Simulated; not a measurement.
Q: Charge is removed step by step from the 3s down level of neutral chromium, starting from [Ne] 3s(up 1, down 1) 3p6 3d5 4s1. Level of theory: scalar-relativistic Kohn-Sham, PBE, spin-polarised, spherical densities, point nucleus; open shells are filled with parallel spins first (a radial shooting solver on a logarithmic mesh with Libxc functionals). At the starting occupation the eigenvalue is -70.384 eV. Estimate the energy to remove one whole electron from this level, the eigenvalue at the end, and how far E(n) bends from a straight line.

A: Delta-SCF 75.854 eV; final eigenvalue -82.158 eV; the deviation from the straight line is -1.482 eV at 0.5 electron removed, the largest on the grid computed. Slater's transition state (half an electron removed) gives 75.668 eV. Integrating minus the eigenvalue over the occupation (Janak's theorem) gives 75.868 eV. In this scalar-relativistic scheme the density is built from large components alone, so the theorem holds only approximately. The mean slope of the eigenvalue, de/dn, is 11.8 eV per electron.

Run times: 11 timed runs behind this took 0.2 to 0.22 s of wall time each (median 0.21 s), on one thread (processor not recorded).
